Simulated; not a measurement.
Reactions of H4N2Sn, SMILES `[NH2][Sn][NH2]`.

Calculated with an electronic-structure code (gas phase, PBE0-D4/def2-TZVP geometries, no zero-point term in ΔE). CCSD(T)/CBS is the MP2 limit (def2-TZVPP, def2-QZVPP) plus CCSD(T) − MP2 in def2-TZVPP, frozen cores. This one scheme is used for every species, atoms too. DFT in def2-TZVPP. No spin–orbit coupling; open shells (•) take unrestricted orbitals. Spin–orbit coupling would lower the free atoms: strongly for Sn. def2 core potentials past Kr. For Br, Sn outer-core shells are correlated without core-valence functions, so the limit isn't a true one: a few kJ/mol of doubt a bond, and 10 to 20 or more in all where bonds break to atoms. Scalar relativity is left out up to krypton. One conformer a species, not always the lowest.

```csv
reaction,r2SCAN-D4 (kJ/mol),MP2/CBS(def2) (kJ/mol),B2PLYP (kJ/mol),ωB97X-V (kJ/mol)
`[NH2][Sn][NH2]` + `CC(C)O[SiH3]` → `[NH2][Sn][O][SiH3]` + `CC(C)N`,-58,-65,-61,-58
`[NH2][Sn][NH2]` + `COB(Br)Br` → `[NH2][Sn][Br]` + `COB(N)Br`,-166,-157,-165,-164
`[NH2][Sn][NH2]` → 4 H• + 2 N• + Sn•,2162,2219,2166,2201
`[NH2][Sn][NH2]` + H–F → `[NH2][Sn][F]` + NH₃,-86,-72,-84,-86
`[NH2][Sn][NH2]` + `[SiH3]N[SiH3]` → `[NH2][Sn][N]([SiH3])[SiH3]` + NH₃,-24,-34,-18,-20
`[NH2][Sn][NH2]` + HBr → `[NH2][Sn][Br]` + NH₃,-127,-127,-125,-122
`[NH2][Sn][NH2]` + `CO[Si](C)(O)Br` → `[NH2][Sn][Br]` + `CO[Si](C)(N)O`,-79,-73,-80,-77
`[NH2][Sn][NH2]` + H₂S → `[NH2][Sn][SH]` + NH₃,-75,-74,-70,-67
`[NH2][Sn][NH2]` + H₂O → `[NH2][Sn][OH]` + NH₃,-35,-30,-35,-34
`[NH2][Sn][NH2]` + `C=C[Si](O)(Cl)OC` → `[NH2][Sn][OH]` + `C=C[Si](N)(Cl)OC`,17,16,17,16
```

Question: Give the CCSD(T)/CBS values in the same order. (Estimate.)

Answer: Computed: -63, -159, 2201, -76, -31, -124, -76, -71, -30, 16 kJ/mol.

Largest T1 diagnostic: 0.017, for `[NH2][Sn][F]`.

Wall times of runs on species here (2 to 15 atoms): PBE0-D4/def2-TZVPP single point (21 runs), 0.15 to 7.5 s each on 2 to 4 threads, plus one NVIDIA H100 GPU for 5 of the runs; PBE0-D4/def2-TZVP vibrational analysis (15 runs), 0.8 s to 4.1 min each on 2 to 4 threads. They ran on various AMD EPYC and Arm Neoverse processors (where recorded). Some hosts and some GPUs were shared, and the program was a development build.
